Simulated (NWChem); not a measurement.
System: InPH6O2; SMILES of its parts P.[OH][InH][OH]

```xyz
10

In     0.0930    -0.5947    -0.2970
H      0.2701    -0.9373    -1.9651
O      1.5847     0.1662     0.8431
H      1.4726    -0.1033     1.7623
O     -1.2886    -1.3558     0.9532
H     -1.9328    -1.9114     0.5019
P     -0.3859     2.2018    -0.0438
H      0.8165     2.9018    -0.3115
H     -0.4691     2.4778     1.3433
H     -1.2974     3.2022    -0.4918
```
Atoms are numbered in this order, from 1.

Computed with NWChem. Structure relaxed at the PBE0/def2-SVP level. No frequency run checked for a minimum. def2 effective core potentials on In; no spin-orbit coupling. Total energies compare along this basis series because the functional is fixed.

| level | basis functions | energy (Ha) | highest occupied level (eV) | orbital gap (eV) | dipole (D) |
|---|---|---|---|---|---|
| PBE/def2-SVP | 102 | -684.9842 | -5.68 | 4.57 | 2.51 |
| PBE/def2-SVPD | 150 | -685.0200 | -6.22 | 4.66 | 2.73 |
| PBE/def2-TZVP | 185 | -685.3150 | -6.10 | 4.63 | 2.53 |
| PBE/def2-TZVPD | 233 | -685.3200 | -6.22 | 4.60 | ___ |
| PBE/def2-TZVPP | 238 | -685.3194 | -6.12 | 4.64 | 2.52 |

**Question.** Some entries are withheld; supply them.

**Answer.** 
- PBE/def2-TZVPD, dipole (D): 2.61
